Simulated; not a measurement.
Lr37+, 66 electrons, occupied as [Kr] 4d10 4f14 5s2 5p4.

Method: non-relativistic Kohn-Sham, LDA (Slater exchange, Perdew-Wang correlation), spin-unpolarised, spherical densities, point nucleus; relativity is left out, which matters for an element this heavy; computed with a radial shooting solver on a logarithmic mesh with Libxc functionals.

Energy parts (Ry):
part                        energy
total                  -65788.2951
kinetic                 65775.7745
electron-nucleus      -149927.2590
Hartree                 19285.6180
exchange-correlation     -922.4287

Orbitals (lengths in bohr, moments of r in powers of bohr):
orbital,occ.,eigenvalue (Ry),<r^2>
1s,2,-9421.035,0.0002876
2s,2,-1745.974,0.004376
2p,6,-1698.835,0.003202
3s,2,-520.9998,0.02582
3p,6,-497.3613,0.02340
3d,10,-453.1723,0.01749
4s,2,-200.0342,0.1092
4p,6,-188.6409,0.1079
4d,10,-167.3155,0.1030
4f,14,-137.6065,0.08843
5s,2,-101.7336,0.3619
5p,4,-96.50913,0.3720
5d,0,-86.97002,0.3910
6s,0,-62.01117,0.9237

The highest occupied level is 5p at -1313.1 eV. Virial ratio -V/T = 2.00019.

Run time: the calculation behind this took 0.1 s of wall time on one thread (processor not recorded).
